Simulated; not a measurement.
The numbers below are computed, except where a source is named.
Charge is removed step by step from the 6p3/2 level of neutral darmstadtium, starting from [Hg] 5f14 6p(1/2: 2, 3/2: 4) 6d9 7s1. Level of theory: Dirac Kohn-Sham, LDA (Slater exchange, Perdew-Wang correlation), spin-unpolarised, spherical densities, finite nucleus; open shells fill j = l - 1/2 first; Fermi nuclear charge, rms radius 6.05 fm (estimated from 0.836 A^(1/3) + 0.57 fm) (a radial shooting solver on a logarithmic mesh with Libxc functionals).

removed (e)  E - E(0) (eV)  eigenvalue (eV)  E minus straight line (eV)
0                    0.000          -45.456                       0.000
0.1                  4.599          -46.518                      -0.507
0.2                  9.304          -47.602                      -0.907
0.3                 14.120          -48.708                      -1.198
0.4                 19.047          -49.835                      -1.376
0.5                 24.087          -50.981                      -1.442
0.6                 29.243          -52.145                      -1.391
0.7                 34.517          -53.327                      -1.223
0.8                 39.909          -54.525                      -0.937
0.9                 45.422          -55.739                      -0.529
1                   51.058          -56.968                       0.000

Removing the whole electron costs 51.058 eV by Delta-SCF, against 45.456 eV from minus the eigenvalue at the starting occupation. Slater's transition state (half an electron removed) gives 50.981 eV. Integrating minus the eigenvalue over the occupation (Janak's theorem) gives 51.058 eV. The mean slope of the eigenvalue, de/dn, is 11.5 eV per electron.

Timing: 11 timed runs behind this took 0.21 to 0.22 s of wall time each (median 0.22 s), on one thread (processor not recorded).
